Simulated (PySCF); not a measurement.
Cl₃Sn (SMILES [Cl][Sn+]([Cl])[Cl]), charge +1, singlet, geometry from GFN2-xTB (such geometries of metal compounds can be far from the true shape) (core potentials on Sn).

Here is a job for PySCF.
```python
from pyscf import gto, scf, dft, solvent

mol = gto.M(
    atom='''
Sn   -0.000000    0.000000   -0.000000
Cl    2.219895   -0.259555   -0.450078
Cl   -0.914077   -0.991978    1.838019
Cl   -1.305817    1.251533   -1.387941
''',
    basis='def2-svp',
    ecp={'Sn': 'def2-svp'},
    charge=1,
    spin=0,
    verbose=4,
)

mf = dft.RKS(mol)
mf.xc = 'pbe'
mf = mf.PCM()
mf.with_solvent.method = 'IEF-PCM'
mf.with_solvent.eps = 7.4257
mf.kernel()
```

Q: Estimate the HOMO energy that PBE/def2-SVP, IEF-PCM(tetrahydrofuran) run with PySCF returns for this input.

A: -9.78 eV

Q: Predict the number of basis functions from PBE/def2-SVP, IEF-PCM(tetrahydrofuran).

A: 80

Q: What is the computed Mulliken (on the basis functions themselves) charges in atom order (PBE/def2-SVP, IEF-PCM(tetrahydrofuran))?

A: Sn1 1.01, Cl2 0.00, Cl3 0.00, Cl4 0.00

Q: Predict the HOMO-LUMO gap from PBE/def2-SVP, IEF-PCM(tetrahydrofuran).

A: 2.97 eV

Q: What is the computed total energy (PBE/def2-SVP, IEF-PCM(tetrahydrofuran))?

A: -1593.768577 Ha

Q: Give the nuclear repulsion energy at the level PBE/def2-SVP, IEF-PCM(tetrahydrofuran).

A: 376.6082 Eh

Q: Roughly what does it cost on one core?

A: very roughly 12 core-seconds.
